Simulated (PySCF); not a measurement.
**C₆ coefficients of unlike pairs at UHF**

Calculated with PySCF 2.14 from the dipole response of each species, C₆(A,B) = (3/π) ∫ α_A(iu) α_B(iu) du, in atomic units, from isotropic polarisabilities. For ions this is the dispersion term alone; charge-induced terms of lower order in 1/R come first.

```json
{"species": "Fe⁺", "configuration": "[Ar] 3d6 4s1 (6D)", "basis": "dyall-av2z (16s12p7d2f)", "relativity": "none", "α (bohr³)": "36.08", "C₆ (like pair)": "188.3"}
{"species": "Mn³⁺", "configuration": "[Ar] 3d4 (5D)", "basis": "x2c-TZVPPall with one added diffuse shell each of s, p, d, f type (7s6p5d3f1g)", "relativity": "spin-free X2C", "α (bohr³)": "1.806", "C₆ (like pair)": "4.437"}
{"species": "Mo⁺", "configuration": "[Kr] 4d5 (6S)", "basis": "aug-cc-pVDZ-PP with ECP28MDF (5s5p4d2f)", "relativity": "core potential", "α (bohr³)": "17.53", "C₆ (like pair)": "111.6"}
{"species": "At", "configuration": "[Xe] 4f14 5d10 6s2 6p5 (2P)", "basis": "aug-cc-pVQZ-DK3 (10s9p7d4f2g)", "relativity": "spin-free X2C", "α (bohr³)": "38.17", "C₆ (like pair)": "465.3"}
```

Task: Estimate C₆ for At with Fe⁺.

Result: The integral gives 280.2. The combination rule 2 C_A C_B / (C_A α_B/α_A + C_B α_A/α_B) gives 274.2 and the geometric mean 296.0.

No spin-orbit coupling is included.

The other pairs:

```
     pair     C₆
Mn³⁺, Fe⁺  19.78
 At, Mn³⁺  37.29
  At, Mo⁺  225.9
 Mo⁺, Fe⁺  133.1
Mo⁺, Mn³⁺  19.66
```
